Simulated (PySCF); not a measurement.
Input for PySCF (hydrogen peroxide in its planar trans form, not the twisted equilibrium structure):
```python
from pyscf import gto, scf, dft, tdscf

mol = gto.Mole()
mol.atom = '''
    O    -0.02311961    0.70996455   -0.01256427
    O     0.02311961   -0.70996455    0.01256427
    H     0.91389752    0.94248526   -0.03262698
    H    -0.91389752   -0.94248526    0.03262698
'''
mol.basis = 'def2-svp'
mol.verbose = 4
mol.build()

mf = dft.RKS(mol)
mf.xc = 'pbe0'
mf.kernel()
td = mf.TDA()
td.nstates = 5
td.kernel()
td.analyze()
```

What is the computed lowest excitation energy found (PBE0/def2-SVP, TDA in PySCF)?

5.89 eV

Estimate the HOMO-LUMO gap that PBE0/def2-SVP, TDA returns for this input.

8.36 eV

Give the dipole moment at the level PBE0/def2-SVP, TDA.

0.00 D (the planar trans form has an inversion centre; the twisted equilibrium molecule is polar)

Give the HOMO energy at the level PBE0/def2-SVP, TDA.

-6.91 eV
